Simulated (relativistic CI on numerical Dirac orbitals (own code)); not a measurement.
Db⁹¹⁺: computed level list

Computed by Dirac-Coulomb-Breit CI, separate exchange-only KLI orbitals for each configuration, model QED, unscaled Slater integrals (own radial code, finite nucleus).

CI space (outside the closed core [Ne]): 3s²3p², 3s²3p3d, 3s3p³, 3s²3d², 3p⁴, 3s3p²3d, 3p²3d², 3s3p3d², 3p³3d, 3s²3d4s, 3s²3d4p, 3s²3p4s, 3s²3p4p, 3s3p3d4s, 3p³4s, 3s²3p4d. Levels of other configurations are missing.

The lowest level is 3s²3p² ³P0, with 67 % of that term; Hund's rules for 3s²3p² give ³P with J = 0, in agreement.

| No. | Configuration | Term | J | E (10³ cm⁻¹) | % | Next component (%) | jj configuration (%) |
| --- | --- | --- | --- | --- | --- | --- | --- |
| 1 | 3s²3p² | ³P | 0 | 0.0 | 67 | 33 ¹S | 3p1/2^2 (100) |
| 2 | 3s²3p² | ³P | 1 | 16730.1 | 100 |  | 3p1/2 3p3/2 (100) |
| 3 | 3s²3p² | ¹D | 2 | 16832.1 | 66 | 34 ³P | 3p1/2 3p3/2 (100) |
| 4 | 3s3p³(2P°) | ³P° | 2 | 19206.1 | 47 | 23 ⁵S° | 3s 3p3/2 (96) |
| 5 | 3s3p³(2P°) | ¹P° | 1 | 19463.6 | 21 | 20 ³D° | 3s 3p3/2 (67) |
| 6 | 3s²3p3d | ³F° | 2 | 19485.9 | 73 | 19 ¹D° | 3p1/2 3d3/2 (96) |
| 7 | 3s²3p3d | ³D° | 1 | 20196.4 | 34 | 22 ¹P° | 3p1/2 3d3/2 (67) |
| 8 | 3s3p²(1S)<2S>3d | ³D | 1 | 22035.5 | 48 | 33 ⁵F | 3s 3p1/2^2 3d3/2 (100) |
| 9 | 3s3p²(1S)<2S>3d | ³D | 2 | 22138.2 | 30 | 17 ³F | 3s 3p1/2^2 3d3/2 (100) |
| 10 | 3s²3p3d | ³P° | 2 | 23019.3 | 48 | 35 ³D° | 3p1/2 3d5/2 (99) |
| 11 | 3s²3p3d | ³F° | 3 | 23055.1 | 46 | 31 ¹F° | 3p1/2 3d5/2 (100) |
| 12 | 3s3p²(1S)<2S>3d | ³D | 3 | 25514.2 | 39 | 16 ⁵D | 3s 3p1/2^2 3d5/2 (100) |
| 13 | 3s3p²(1S)<2S>3d | ³D | 2 | 25707.8 | 26 | 24 ³F | 3s 3p1/2^2 3d5/2 (100) |
| 14 | 3s²3p² | ³P | 2 | 33683.4 | 66 | 34 ¹D | 3p3/2^2 (99) |
| 15 | 3s²3p² | ¹S | 0 | 33940.9 | 66 | 32 ³P | 3p3/2^2 (99) |
| 16 | 3s3p³(2D°) | ³D° | 2 | 35772.8 | 50 | 43 ⁵S° | 3s 3p1/2 3p3/2^2 (93) |
| 17 | 3s3p³(2D°) | ³D° | 3 | 36029.1 | 94 | 3 3s²3p3d ³F° | 3s 3p1/2 3p3/2^2 (94) |
| 18 | 3s3p³(2P°) | ³P° | 0 | 36110.9 | 74 | 25 3s²3p3d ³P° | 3s 3p1/2 3p3/2^2 (74) |
| 19 | 3s3p³(2D°) | ¹D° | 2 | 36259.4 | 43 | 22 3s²3p3d ³D° | 3s 3p1/2 3p3/2^2 (56) |
| 20 | 3s3p³(2P°) | ³P° | 1 | 36306.5 | 21 | 21 3s²3p3d ³P° | 3s 3p1/2 3p3/2^2 (63) |
| 21 | 3s3p³(2P°) | ³P° | 1 | 36526.7 | 36 | 25 ³S° | 3s 3p1/2 3p3/2^2 (99) |
| 22 | 3s²3p3d | ³F° | 3 | 36721.7 | 49 | 38 ¹F° | 3p3/2 3d3/2 (94) |
| 23 | 3s²3p3d | ³P° | 0 | 36889.9 | 74 | 25 3s3p³ ³P° | 3p3/2 3d3/2 (74) |
| 24 | 3s²3p3d | ³P° | 1 | 36898.0 | 34 | 25 ³D° | 3p3/2 3d3/2 (63) |
| 25 | 3s3p³(2D°) | ¹D° | 2 | 36929.1 | 34 | 28 3s²3p3d ³D° | 3p3/2 3d3/2 (50) |
| 26 | 3s3p²(3P)<4P>3d | ⁵F | 2 | 38397.4 | 36 | 23 ³F | 3s 3p1/2 3p3/2 3d3/2 (90) |
| 27 | 3s3p²(3P)<4P>3d | ⁵D | 0 | 38454.5 | 77 | 17 ³P | 3s 3p1/2 3p3/2 3d3/2 (97) |
| 28 | 3s3p²(3P)<4P>3d | ⁵D | 1 | 38480.0 | 47 | 24 ⁵F | 3s 3p1/2 3p3/2 3d3/2 (100) |
| 29 | 3s3p²(3P)<4P>3d | ⁵F | 3 | 38556.4 | 39 | 36 ³F | 3s 3p1/2 3p3/2 3d3/2 (99) |
| 30 | 3s3p²(1D)<2D>3d | ³G | 4 | 38781.7 | 33 | 27 ³F | 3s 3p1/2 3p3/2 3d3/2 (99) |
| 31 | 3p⁴ | ³P | 2 | 38817.7 | 31 | 16 ¹D | 3s 3p1/2 3p3/2 3d3/2 (51) |
| 32 | 3s3p²(3P)<2P>3d | ³F | 2 | 38928.4 | 48 | 12 3s²3d² ³F | 3s 3p1/2 3p3/2 3d3/2 (81) |
| 33 | 3p⁴ | ¹S | 0 | 39022.9 | 34 | 25 3s3p²3d ³P | 3p3/2^2 (51) |
| 34 | 3s3p²(3P)<4P>3d | ³D | 3 | 39074.5 | 25 | 25 ¹F | 3s 3p1/2 3p3/2 3d3/2 (100) |
| 35 | 3s3p²(1D)<2D>3d | ³P | 1 | 39145.7 | 21 | 21 ³D | 3s 3p1/2 3p3/2 3d3/2 (99) |
| 36 | 3s3p²(1D)<2D>3d | ³G | 3 | 39170.8 | 28 | 26 ³F | 3s 3p1/2 3p3/2 3d3/2 (99) |
| 37 | 3s3p²(3P)<2P>3d | ³D | 1 | 39186.6 | 41 | 19 ⁵P | 3s 3p1/2 3p3/2 3d3/2 (100) |
| 38 | 3s3p²(1D)<2D>3d | ³D | 2 | 39259.3 | 24 | 13 ³F | 3s 3p1/2 3p3/2 3d3/2 (80) |
| 39 | 3s²3d² | ³F | 2 | 39507.3 | 23 | 20 3s3p²3d ³F | 3s 3p1/2 3p3/2 3d3/2 (46) |
| 40 | 3s3p²(1D)<2D>3d | ³D | 1 | 39579.5 | 35 | 27 ¹P | 3s 3p1/2 3p3/2 3d3/2 (99) |
| 41 | 3s²3d² | ³P | 0 | 39618.2 | 25 | 25 3p⁴ ¹S | 3d3/2^2 (40) |
| 42 | 3s²3p3d | ³F° | 4 | 39683.2 | 99 |  | 3p3/2 3d5/2 (99) |
| 43 | 3s²3p3d | ¹D° | 2 | 39823.6 | 45 | 43 ³P° | 3p3/2 3d5/2 (99) |
| 44 | 3s²3d² | ³F | 2 | 40008.1 | 31 | 17 3s3p²3d ³F | 3s 3p1/2 3p3/2 3d3/2 (50) |
| 45 | 3s²3p3d | ³D° | 3 | 40058.6 | 68 | 30 ¹F° | 3p3/2 3d5/2 (98) |
| 46 | 3s²3p3d | ¹P° | 1 | 40208.4 | 61 | 28 ³P° | 3p3/2 3d5/2 (99) |
| 47 | 3s3p²(1D)<2D>3d | ³P | 0 | 40332.1 | 34 | 33 3s²3d² ³P | 3d3/2^2 (52) |
| 48 | 3s3p<3P°>3d²(3F) | ⁵G° | 2 | 41253.1 | 34 | 27 ³F° | 3s 3p1/2 3d3/2^2 (76) |
| 49 | 3p³(2P°)3d | ³P° | 0 | 41538.2 | 41 | 22 3s3p3d² ³P° | 3p3/2 3d3/2 (62) |
| 50 | 3s3p<1P°>3d²(3F) | ³G° | 3 | 41550.6 | 22 | 18 ³F° | 3s 3p1/2 3d3/2^2 (76) |
| 51 | 3p³(2P°)3d | ³D° | 2 | 41588.8 | 18 | 18 3s3p3d² ⁵G° | 3p3/2 3d3/2 (56) |
| 52 | 3p³(2P°)3d | ³D° | 1 | 41660.1 | 29 | 22 ³P° | 3p3/2 3d3/2 (79) |
| 53 | 3s3p²(3P)<4P>3d | ⁵D | 4 | 41722.3 | 45 | 35 ⁵F | 3s 3p1/2 3p3/2 3d5/2 (99) |
| 54 | 3p³(2P°)3d | ³F° | 3 | 41811.3 | 20 | 17 ¹F° | 3p3/2 3d3/2 (75) |
| 55 | 3s3p²(3P)<4P>3d | ³P | 2 | 41991.0 | 33 | 17 ⁵P | 3s 3p1/2 3p3/2 3d5/2 (96) |
| 56 | 3s3p²(1D)<2D>3d | ³G | 5 | 42011.7 | 65 | 35 ⁵F | 3s 3p1/2 3p3/2 3d5/2 (100) |
| 57 | 3s3p²(3P)<4P>3d | ³F | 3 | 42109.5 | 36 | 35 ⁵P | 3s 3p1/2 3p3/2 3d5/2 (98) |
| 58 | 3s3p<1P°>3d²(3F) | ³D° | 1 | 42117.7 | 32 | 20 ⁵F° | 3s 3p1/2 3d3/2^2 (98) |
| 59 | 3s3p<3P°>3d²(1S) | ³P° | 0 | 42152.4 | 33 | 28 ⁵D° | 3s 3p1/2 3d3/2^2 (63) |
| 60 | 3s3p3d² | ³D° | 1 | 42231.1 | 21 | 21 ³P° | 3s 3p1/2 3d3/2^2 (82) |
| 61 | 3s3p²(1D)<2D>3d | ³D | 3 | 42239.8 | 61 | 11 ³F | 3s 3p1/2 3p3/2 3d5/2 (95) |
| 62 | 3s3p<3P°>3d²(3F) | ³D° | 2 | 42283.9 | 24 | 13 ⁵F° | 3s 3p1/2 3d3/2^2 (80) |
| 63 | 3s3p²(3P)<4P>3d | ³P | 1 | 42284.0 | 32 | 30 ³D | 3s 3p1/2 3p3/2 3d5/2 (99) |
| 64 | 3s3p²(1D)<2D>3d | ³F | 4 | 42299.6 | 42 | 32 ¹G | 3s 3p1/2 3p3/2 3d5/2 (95) |
| 65 | 3s3p²(1D)<2D>3d | ¹D | 2 | 42350.1 | 34 | 23 ³P | 3s 3p1/2 3p3/2 3d5/2 (97) |
| 66 | 3s3p²(3P)<2P>3d | ³D | 3 | 42406.8 | 34 | 19 3s²3d² ³F | 3s 3p1/2 3p3/2 3d5/2 (80) |
| 67 | 3s3p²(3P)<2P>3d | ³F | 4 | 42434.9 | 53 | 20 ³G | 3s 3p1/2 3p3/2 3d5/2 (82) |
| 68 | 3s3p²3d | ³D | 1 | 42467.2 | 26 | 25 ³P | 3s 3p1/2 3p3/2 3d5/2 (80) |
| 69 | 3s3p²3d | ³P | 2 | 42613.9 | 20 | 16 ³D | 3s 3p1/2 3p3/2 3d5/2 (67) |
| 70 | 3s3p²(3P)<2P>3d | ³F | 3 | 42641.7 | 28 | 28 ¹F | 3s 3p1/2 3p3/2 3d5/2 (81) |

Energies count from the lowest computed level; ° marks odd parity. Percentages are summed over parent terms; the parents shown are those of the largest component, closed shells are left out there, and <> holds an intermediate term. Filled j subshells are mostly left out of the jj labels.

The mean weight of the leading LS term, summed over parents, in these 70 levels is 43 %, and that of the leading jj configuration (from the same eigenvectors) 85 %, so jj coupling describes them better and the LS labels are nominal.

At this charge energies of transitions that change n are usually good to better than 1 %, and those within a shell (Δn = 0) to a few per cent.

LS names give the leading component of a level, which can be under half, so a name can repeat, a term be missing and a line seem to break the LS rules.

The calculation behind this needed 0.48 s of wall time on one thread (processor not recorded).
